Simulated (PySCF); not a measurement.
Electron correlation in V (vanadium, neutral)

[Ar] 3d4 4s1, high-spin 6D determinant (an excited configuration). Computed with PySCF 2.14 in aug-cc-pVTZ-DK (8s7p5d3f2g, 93 functions), with the spin-free X2C one-electron Hamiltonian (Gaussian nucleus). Frozen: [Ar]; 5 electrons correlated.

```json
{"level": "CCSD", "correlation energy (mhartree)": "-70.30"}
{"level": "(T)", "correlation energy (mhartree)": "-2.27"}
{"level": "CCSD(T)", "correlation energy (mhartree)": "-72.57"}
```

Diagnostics: T1 = 0.022, D1 = 0.0359, largest double amplitude 0.029.

Question: Is a single reference adequate?

Answer: Yes: T1 lies below 0.03 and no double amplitude reaches 0.07.
